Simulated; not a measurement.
Input (wB97X-V/def2-TZVPD):

Input:
```yaml
crystal:
  periodic: [false, false, false]
  atoms:
    - {symbol: In, position_ang: [-0.00000000, -0.00000000, -0.30797384]}
    - {symbol: F, position_ang: [0.00000000, 0.00000000, 1.67674645]}
basis:
  gaussian:
    orbitals: def2-TZVPD
hamiltonian:
  xc: {name: wB97X-V}
total_charge: 1
magnetization: {spin_polarized: true, initial_magnetization: 1}
```

End of the output:

```
integrals: 0.04 GiB planned
690 factors; their error is unknown
integrals: 0.07 GiB planned
184 factors; integrals over basis functions are off by at most 1.5e-4 eV
mean field: 0.46 GiB planned
mean field evaluation 1: about -7864.0404 eV, gradient 7.7e1 eV
mean field evaluation 2: about -7633.7425 eV, gradient 1.8e2 eV
mean field evaluation 4: about -7881.7587 eV, gradient 5.0e0 eV
mean field evaluation 8: about -7882.0054 eV, gradient 2.2e-1 eV
mean field evaluation 16: about -7882.0399 eV, gradient 1.0e-3 eV
mean field -7882.03986275 eV, -289.6596223176 hartree, gradient 5.4e-6 eV, S^2 0.759879; 0 other end points of the search recorded, 0 dependent functions left out
reference -7882.03986216 eV, -289.6596222959 hartree; 15, 14 occupied and 81, 82 virtual orbitals, 690 factors
Total energy: -7882.03986216 eV, -289.6596222959 hartree
```
